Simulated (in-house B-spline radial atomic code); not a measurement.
LDA VWN5 excitations of neutral radium

Method: LDA VWN5. Computed with an all-electron radial atomic-structure program (B-spline basis): linear response of the closed shell [Rn] 7s2 with the functional's adiabatic kernel; scalar-relativistic (spin-free one-electron X2C), finite nucleus, no spin-orbit coupling, no double excitations, S, P, D and F terms only; shells from n = 5 respond.

Spin-orbit coupling is strong here, so these LS terms don't match observed levels.

Command:
```bash
python run_td.py task.json out
```
Settings (radii: box in bohr, nucleus in fm):
```
Z                        88
electrons                88
configuration            [Rn] 7s2
hamiltonian              x2c
method                   lda,vwn
box_radius               75
rms_radius               5.7211
intervals                76
```

Time taken, with all properties: 2.1 s on 1 thread of Arm Neoverse N1, on a shared host.

The lowest states, in the order of their Tamm-Dancoff energies; the method's threshold (minus the highest occupied level) is 3.404 eV. Labels give the largest channel, * marks a mixed state, and oscillator strengths are full-response dipole values. Measured ¹D terms are left out, since they can mix with doubly excited terms. Semilocal kernels can invert the small singlet-triplet splittings of Rydberg terms. Energies in eV:

```
     state  full response  Tamm-Dancoff  oscillator strength  measured (J-weighted term)
7s → 6d 3D          1.586         1.631                    -                       1.769
7s → 7p 3P              ?             ?                    -                           ?
7s → 6d 1D          2.178         2.207                    -                           -
7s → 7p 1P              ?             ?                    ?                           ?
7s → 8s 3S          3.266         3.267                    -                       3.317
```

(1) Where does 7s → 7p 3P lie?

(2) Where does 7s → 7p 1P lie?

(3) How large is the singlet-triplet splitting of 7s → 6d (D terms) in Tamm-Dancoff?

(4) What polarisabilities and dispersion coefficient does the method give?

Answers

(1) At 2.012 eV in full response, 2.039 eV in Tamm-Dancoff; measured 1.908 eV.

(2) At 2.717 eV in full response, 2.811 eV in Tamm-Dancoff, oscillator strength 1.92; measured 2.568 eV.

(3) 0.576 eV, from the unrounded values.

(4) Dipole 221.5 bohr³, quadrupole 7121 bohr⁵, C6 4232 hartree·bohr⁶ for two such species. Recommended dipole value: 246 ± 4 bohr³ (Schwerdtfeger and Nagle, table of static dipole polarizabilities (2023 update)), which includes relativity and correlation.
